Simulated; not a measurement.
Geometry optimisation, DFT PBEsol, scalar-relativistic, plane waves, PAW.

input.yaml

```yaml
crystal:
  lattice:
    - [9.96, 0.0, 0.0]
    - [-4.98, 8.625613, 0.0]
    - [0.0, 0.0, 16.15]
  atoms:
    - { symbol: Mo, position: [0.0, 0.0, 0.15944272] }
    - { symbol: Se, position: [0.22222222, 0.11111111, 0.25696594] }
    - { symbol: Se, position: [0.22222222, 0.11111111, 0.0619195] }
    - { symbol: Mo, position: [0.0, 0.33333333, 0.15944272] }
    - { symbol: Se, position: [0.22222222, 0.44444445, 0.25696594] }
    - { symbol: Se, position: [0.22222222, 0.44444445, 0.0619195] }
    - { symbol: Mo, position: [0.0, 0.66666667, 0.15944272] }
    - { symbol: Se, position: [0.22222222, 0.77777778, 0.25696594] }
    - { symbol: Se, position: [0.22222222, 0.77777778, 0.0619195] }
    - { symbol: Mo, position: [0.33333333, 0.0, 0.15944272] }
    - { symbol: Se, position: [0.55555556, 0.11111111, 0.25696594] }
    - { symbol: Se, position: [0.55555556, 0.11111111, 0.0619195] }
    - { symbol: Mo, position: [0.33333333, 0.33333333, 0.15944272] }
    - { symbol: Se, position: [0.55555556, 0.44444445, 0.25696594] }
    - { symbol: Se, position: [0.55555556, 0.44444445, 0.0619195] }
    - { symbol: Mo, position: [0.33333333, 0.66666667, 0.15944272] }
    - { symbol: Se, position: [0.55555556, 0.77777778, 0.25696594] }
    - { symbol: Se, position: [0.55555556, 0.77777778, 0.0619195] }
    - { symbol: Mo, position: [0.66666667, 0.0, 0.15944272] }
    - { symbol: Se, position: [0.88888889, 0.11111111, 0.25696594] }
    - { symbol: Se, position: [0.88888889, 0.11111111, 0.0619195] }
    - { symbol: Mo, position: [0.66666667, 0.33333333, 0.15944272] }
    - { symbol: Se, position: [0.88888889, 0.44444445, 0.25696594] }
    - { symbol: Se, position: [0.88888889, 0.44444445, 0.0619195] }
    - { symbol: Mo, position: [0.66666667, 0.66666667, 0.15944272] }
    - { symbol: Se, position: [0.88888889, 0.77777778, 0.25696594] }
    - { symbol: Se, position: [0.88888889, 0.77777778, 0.0619195] }
    - { symbol: "N", position: [0.55555556, 0.27777778, 0.32136223] }
    - { symbol: H, position: [0.33333333, 0.0, 0.27678019] }
    - { symbol: H, position: [0.66260889, 0.34696558, 0.35727554] }
    - { symbol: H, position: [0.48673149, 0.31608451, 0.35727554] }
basis:
  ecutwfc: 420.0
kpoints:
  mp_grid: { grid: [1, 1, 1] }
hamiltonian:
  xc: pbesol
scf:
  occupations: { method: fermi_dirac, width: 0.05 }
  lower_state_search: "off"
relax:
  f_tol: 0.03
  max_steps: 60
  adjacent_minimum: "off"
```

Command:

```bash
$ dft run input.yaml --threads 4 --pin off --max-ram 10240MiB --backend cpu --events-out ev --progress --plain --runs-dir out
```

Where does it end, and by what steps?

The forces met the threshold. Limits of this set-up: coarse k mesh, slab without dipole correction, no dispersion correction for a molecule that may bind weakly. After 12 steps the energy has fallen by 4.013 eV; H30 moved furthest, 1.10 Å. Parted: Se11–N28 (1.96 → 2.78 Å).

```csv
step,energy less start (eV),largest force component (eV/Å),accepted
0,0.0000,6.872,yes
1,-2.2670,3.729,yes
2,-3.0455,1.437,yes
3,-3.5055,0.692,yes
4,-3.7620,0.391,yes
5,-3.8934,0.249,yes
6,-3.9571,0.201,yes
7,-3.9934,0.148,yes
8,-4.0049,0.236,yes
9,-4.0088,0.143,yes
10,-4.0107,0.075,yes
11,-4.0122,0.040,yes
12,-4.0126,0.014,yes
```

```xyz
31
Lattice="9.9600 0.0000 0.0000 -4.9800 8.6256 0.0000 0.0000 0.0000 16.1500" Properties=species:S:1:pos:R:3
Mo 0.067 0.004 2.464
Se 1.613 1.009 4.153
Se 1.758 0.999 0.889
Mo -1.584 2.884 2.502
Se 0.067 3.868 4.139
Se 0.076 3.848 0.872
Mo -3.240 5.775 2.496
Se -1.585 6.691 4.141
Se -1.585 6.748 0.885
Mo 3.395 0.039 2.557
Se 5.178 1.010 4.153
Se 5.032 0.998 0.889
Mo 1.756 2.914 2.528
Se 3.395 3.802 4.252
Se 3.395 3.822 0.850
Mo 0.070 5.775 2.496
Se 1.766 6.702 4.100
Se 1.714 6.719 0.828
Mo 6.723 0.004 2.464
Se 8.375 0.952 4.108
Se 8.375 0.979 0.836
Mo 5.034 2.913 2.528
Se 6.724 3.868 4.139
Se 6.715 3.848 0.872
Mo 3.395 5.755 2.416
Se 5.024 6.702 4.100
Se 5.077 6.719 0.828
N 3.396 2.211 5.918
H 3.396 0.493 4.340
H 4.213 2.474 6.490
H 2.579 2.473 6.492
```

Whether the end is a true minimum wasn't checked by a vibrational analysis.

Time of the run: 43 s on 4 threads of Intel(R) Xeon(R) 6975P-C (Granite Rapids) (shared host), peak memory 1.5 GiB.
